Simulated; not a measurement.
Reaction (ligand exchange at the Sn–O bond): `[F][SnH2][O]C(F)(F)F` + CH₃NH₂ → `C[NH][SnH2][F]` + `OC(F)(F)F`

Calculated with an electronic-structure code (gas phase, PBE0-D4/def2-TZVP geometries, no zero-point term in ΔE). CCSD(T)/CBS adds triple-zeta CCSD(T) − MP2 to the extrapolated MP2 energy (def2 sets, frozen cores). Functionals use def2-TZVPP. def2 core potentials past Kr. For Sn outer-core shells are correlated without core-valence functions, which leaves a few kJ/mol of doubt a bond. One conformer a species, not always the lowest.

| species | ωB97X-V energy (Eh) |
| --- | --- |
| `[F][SnH2][O]C(F)(F)F` | -728.31069 |
| CH₃NH₂ | -95.86508 |
| `C[NH][SnH2][F]` | -410.63103 |
| `OC(F)(F)F` | -413.53028 |

Problem. Work out ΔE.

Solution. ΔE = (-410.63103) + (-413.53028) − (-728.31069) − (-95.86508) = 0.01446 Eh = +38.0 kJ/mol. CCSD(T)/CBS gives +34.7 kJ/mol.

Largest T1 diagnostic among the species: 0.013.

In def2-TZVPP, CCSD(T) changes the Hartree–Fock value by −8.5 kJ/mol (the triples alone add −0.7 kJ/mol) and MP2 changes it by −11.3 kJ/mol.

Wall times of runs on species here (6 to 10 atoms): PBE0-D4/def2-TZVPP single point (4 runs), 1.1 to 6.5 s each; PBE0-D4/def2-TZVP vibrational analysis (3 runs), 25 to 94 s each. They ran on 2 to 4 threads of AMD EPYC 7B13 or AMD EPYC 7R13 (where recorded). Some hosts were shared, and the program was a development build.
